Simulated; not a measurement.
# Molecular dynamics of FGe2H3O

input.yaml

```yaml
crystal:
  periodic: [false, false, false]
  atoms:
    - { symbol: F, position_ang: [-2.470325, -0.324238, -0.25534] }
    - { symbol: Ge, position_ang: [-1.084239, 0.588926, -0.842768] }
    - { symbol: O, position_ang: [0.678106, -0.894827, -0.652669] }
    - { symbol: Ge, position_ang: [0.773967, 0.205078, 0.727933] }
    - { symbol: H, position_ang: [-0.178346, -0.331699, -1.81737] }
    - { symbol: H, position_ang: [0.343945, -0.442245, 2.049914] }
    - { symbol: H, position_ang: [1.998192, 1.130905, 0.744499] }
basis:
  gaussian: { orbitals: def2-SVP }
hamiltonian:
  xc: b3lyp
  dispersion: d4
md:
  timestep: 0.5
  n_steps: 200
  ensemble: nve
  temperature: 100.0
  initial_velocities: maxwell_boltzmann
  seed: 11911
```

Run as:

```bash
$ dft run input.yaml --threads 2 --pin off --max-ram 3072MiB --backend cpu --events-out ev --progress --plain --runs-dir out
```

It starts at the highest image of a converged band. Of that band: Neighbouring images differ by up to 1.4 eV, so the band resolves the path poorly. A vibrational analysis at the climbing image gives one clearly imaginary mode, 1224i cm⁻¹: a first-order saddle point.

Output, in part (step lines, the closing report, with atoms numbered from 0):

```
md step     0: t =     0.00 fs  T =   100.0 K  F+E_penalty+E_count = -117832.80774499 eV  E_kin = 0.064630 eV  conserved = -117832.74311499 eV  (28 SCF iters)
md step     1: t =     0.50 fs  T =    99.6 K  F+E_penalty+E_count = -117832.80751632 eV  E_kin = 0.064401 eV  conserved = -117832.74311538 eV  (29 SCF iters)
md step     2: t =     1.00 fs  T =    98.7 K  F+E_penalty+E_count = -117832.80687688 eV  E_kin = 0.063770 eV  conserved = -117832.74310711 eV  (29 SCF iters)
md step     3: t =     1.50 fs  T =    97.3 K  F+E_penalty+E_count = -117832.80595429 eV  E_kin = 0.062861 eV  conserved = -117832.74309295 eV  (27 SCF iters)
md step     4: t =     2.00 fs  T =    95.8 K  F+E_penalty+E_count = -117832.80498212 eV  E_kin = 0.061909 eV  conserved = -117832.74307357 eV  (27 SCF iters)
md step     5: t =     2.50 fs  T =    94.7 K  F+E_penalty+E_count = -117832.80427736 eV  E_kin = 0.061226 eV  conserved = -117832.74305125 eV  (27 SCF iters)
md step     6: t =     3.00 fs  T =    94.7 K  F+E_penalty+E_count = -117832.80420272 eV  E_kin = 0.061174 eV  conserved = -117832.74302876 eV  (28 SCF iters)
md step     7: t =     3.50 fs  T =    96.1 K  F+E_penalty+E_count = -117832.80512398 eV  E_kin = 0.062115 eV  conserved = -117832.74300884 eV  (27 SCF iters)
[... lines left out ...]
Total energy: -117833.75293519 eV, -4330.3105497817 hartree
Atom 0 at    -2.602526    -0.231830    -0.469975 Å, force     0.705316     0.073091    -0.435501 eV/Å
Atom 1 at    -1.003300     0.471895    -0.736624 Å, force     0.090690     0.089623     0.138428 eV/Å
Atom 2 at     0.513269    -0.814859    -0.675983 Å, force    -1.103345    -0.286308    -1.803851 eV/Å
Atom 3 at     0.772471     0.250305     0.683031 Å, force     0.592684     1.550508     2.717346 eV/Å
Atom 4 at    -0.982167     1.448142    -1.966824 Å, force    -0.273721    -0.748205    -0.015861 eV/Å
Atom 5 at     0.678111    -0.296170     2.117432 Å, force    -0.132902    -0.414817    -0.032895 eV/Å
Atom 6 at     1.851638     1.367799     0.829124 Å, force     0.121278    -0.263894    -0.567667 eV/Å
Dipole moment:     0.204156     0.458120     0.085115 e Å
```

The steps, from the saved trajectory:

| time (fs) | T (K) | potential energy less start (eV) | conserved less start (meV/atom) |
| --- | --- | --- | --- |
| 0.0 | 100 | 0.000 | 0.00 |
| 3.0 | 95 | 0.004 | 0.01 |
| 6.0 | 140 | -0.026 | 0.02 |
| 9.0 | 283 | -0.118 | 0.02 |
| 12.0 | 542 | -0.286 | 0.01 |
| 15.0 | 896 | -0.515 | -0.03 |
| 18.0 | 1177 | -0.697 | -0.05 |
| 21.0 | 1264 | -0.752 | -0.05 |
| 24.0 | 1158 | -0.684 | -0.04 |
| 27.0 | 965 | -0.559 | -0.01 |
| 30.0 | 803 | -0.454 | -0.01 |
| 33.0 | 704 | -0.390 | 0.00 |
| 36.0 | 714 | -0.397 | 0.02 |
| 39.0 | 887 | -0.509 | 0.01 |
| 42.0 | 1168 | -0.690 | 0.00 |
| 45.0 | 1508 | -0.910 | -0.01 |
| 48.0 | 1846 | -1.129 | -0.04 |
| 51.0 | 2047 | -1.259 | -0.06 |
| 54.0 | 1982 | -1.217 | -0.09 |
| 57.0 | 1532 | -0.926 | -0.10 |
| 60.0 | 794 | -0.449 | 0.00 |
| 63.0 | 363 | -0.170 | 0.10 |
| 66.0 | 744 | -0.416 | 0.00 |
| 69.0 | 1458 | -0.878 | -0.12 |
| 72.0 | 1787 | -1.091 | -0.11 |
| 75.0 | 1672 | -1.016 | -0.05 |
| 78.0 | 1406 | -0.844 | -0.02 |
| 81.0 | 1159 | -0.685 | -0.01 |
| 84.0 | 978 | -0.567 | -0.01 |
| 87.0 | 870 | -0.497 | -0.02 |
| 90.0 | 816 | -0.463 | -0.01 |
| 93.0 | 866 | -0.495 | 0.01 |
| 96.0 | 1098 | -0.645 | 0.00 |
| 99.0 | 1454 | -0.875 | -0.05 |

All steps were run. The conserved energy stayed within 0.14 meV per atom of its start (net change -0.063 meV per atom), so the integration is sound. The kinetic energy rose, since the run started high on the potential surface and went downhill. A run of 0.1 ps of so small a system gives no equilibrium averages. The orbitals stay closed-shell, which can raise the energy where a bond breaks towards radicals; this wasn't checked here.

Between its relaxed ends the band would form O3–H5 and break Ge2–H5. These pairs go: O3–H5 1.55 → 3.00 Å, Ge2–H5 1.62 → 1.57 Å. In the last frame they stand as before the step (other bonds may differ from the relaxed reactants and products). It ends as one piece, FGe2H3O. Pairs count as bonded within 1.25 times the sum of covalent radii (0.12 Å more for H–H).

Last frame:

```xyz
7
Properties=species:S:1:pos:R:3
F -2.603 -0.232 -0.470
Ge -1.003 0.472 -0.737
O 0.513 -0.815 -0.676
Ge 0.772 0.250 0.683
H -0.982 1.448 -1.967
H 0.678 -0.296 2.117
H 1.852 1.368 0.829
```

Run time: 12 min on 2 threads of Arm Neoverse V1 (shared host), peak memory 0.27 GiB.
